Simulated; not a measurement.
Results of a calculation; reference values are marked as such.
Am II, 94 electrons, occupied as [Rn] 5f7 7s1. Level of theory: Dirac Kohn-Sham, PBEsol, spin-unpolarised, spherical densities, point nucleus; open shells are shared between the two j in proportion to 2j + 1 (a radial shooting solver on a logarithmic mesh with Libxc functionals).

Spin-orbit splittings of the eigenvalues, e(l+1/2) - e(l-1/2), with zeta = 2 splitting/(2l+1) and mean radii in bohr:

\begin{tabular}{lrrrrr}
shell & occ. & splitting (eV) & zeta (eV) & <r> j=l-1/2 & <r> j=l+1/2 \\ \hline
2p & 6 & 4497 & 2998 & 0.04333 & 0.05398 \\
3p & 6 & 1045 & 696.6 & 0.1314 & 0.1505 \\
3d & 10 & 208.0 & 83.18 & 0.1295 & 0.1351 \\
4p & 6 & 276.9 & 184.6 & 0.3015 & 0.3389 \\
4d & 10 & 50.34 & 20.13 & 0.3342 & 0.3452 \\
4f & 14 & 13.48 & 3.852 & 0.3314 & 0.3367 \\
5p & 6 & 68.25 & 45.50 & 0.6493 & 0.7293 \\
5d & 10 & 10.14 & 4.057 & 0.8093 & 0.8374 \\
5f & 7 & 1.161 & 0.3317 & 1.323 & 1.377 \\
6p & 6 & 10.64 & 7.092 & 1.556 & 1.818 \\
\end{tabular}

The calculation behind this took 0.26 s of wall time on one thread (processor not recorded).
